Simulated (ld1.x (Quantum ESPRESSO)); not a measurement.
# Plane-wave convergence, TM potential for hydrogen (H)

```json
{"Element": "hydrogen (H)", "Generator": "ld1.x (Quantum ESPRESSO) 7.5", "Type": "norm-conserving Troullier–Martins (Kleinman–Bylander form)", "Functional": "PBE", "Relativity": "scalar-relativistic", "Frozen core": "none", "Valence charge": "1", "Reference configuration": "1s1", "Partial waves": "1s (bound): rc 1.25 bohr", "Local potential": "the s channel", "Core correction": "none"}
```

The pseudo-atom Hamiltonian at the reference potential is diagonalised in spherical Bessel functions j_l(qr) that vanish at 20 bohr, with q² up to the cutoff. All-electron valence levels (Ry): 1s -0.4772.

**Question.** How do the lowest levels (Ry) of each channel move with the cutoff, and are there ghosts?

**Answer.**

| cutoff (Ry) | s #1 | s #2 | p #1 | p #2 | d #1 | d #2 | f #1 | Σ f·Δε (mRy) |
| --- | --- | --- | --- | --- | --- | --- | --- | --- |
| 8 | -0.4239 | 0.0126 | 0.0295 | 0.1002 | 0.0773 | 0.1847 | 0.1194 | 53.3 |
| 12 | -0.4492 | 0.0113 | 0.0295 | 0.1001 | 0.0773 | 0.1847 | 0.1194 | 28.0 |
| 18 | -0.4663 | 0.0104 | 0.0294 | 0.1001 | 0.0773 | 0.1847 | 0.1194 | 10.9 |
| 25 | -0.4729 | 0.0101 | 0.0294 | 0.1001 | 0.0773 | 0.1847 | 0.1194 | 4.3 |
| 35 | -0.4765 | 0.0100 | 0.0294 | 0.1001 | 0.0773 | 0.1847 | 0.1194 | 0.7 |
| 45 | -0.4770 | 0.0099 | 0.0294 | 0.1001 | 0.0773 | 0.1847 | 0.1194 | 0.2 |
| 400 | -0.4772 | 0.0099 | 0.0294 | 0.1001 | 0.0773 | 0.1847 | 0.1194 | 0.0 |

Result: no extra level below or beside the all-electron valence levels (s, p, d, f tested); 10 mRy is reached at 21 Ry and 1 mRy at 35 Ry.

The calculation behind this needed 0.24 s on one thread (processor not recorded).
